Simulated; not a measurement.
Coulomb parameter of the 5f shell of neutral nobelium in the model configuration [Rn] 5f13 7s2 7p1, as a second difference U = [E(n + 0.25) + E(n - 0.25) - 2 E(n)] / (0.25)^2 with all orbitals relaxed. "Bare": the charge of the atom changes with n. "Screened": the 7p shell takes up the change at fixed total charge, which measures U(5f,5f) + U(7p,7p) - 2 U(5f,7p). Calculated with a radial shooting solver on a logarithmic mesh with Libxc functionals: Dirac Kohn-Sham, LDA (Slater exchange, Perdew-Wang correlation), spin-unpolarised, spherical densities, point nucleus; open shells are shared between the two j in proportion to 2j + 1.

| case | configuration | E - E(n) (eV) |
|---|---|---|
| start | [Rn] 5f13 7s2 7p1 | 0.000 |
| bare +0.25 | [Rn] 5f13.25 7s2 7p1 | -2.982 |
| bare -0.25 | [Rn] 5f12.75 7s2 7p1 | 3.768 |
| screened +0.25 | [Rn] 5f13.25 7s2 7p0.75 | -2.626 |
| screened -0.25 | [Rn] 5f12.75 7s2 7p1.25 | 3.054 |

U(bare) = 12.582 eV, U(screened by 7p) = 6.851 eV, against the Slater integral F0(5f,5f) = 23.979 eV with frozen orbitals. The step up makes a negative ion, whose loosely bound charge lowers the bare value.

Time and hardware: 5 timed runs behind this took 0.32 to 0.33 s of wall time each (median 0.33 s), on one thread (processor not recorded).
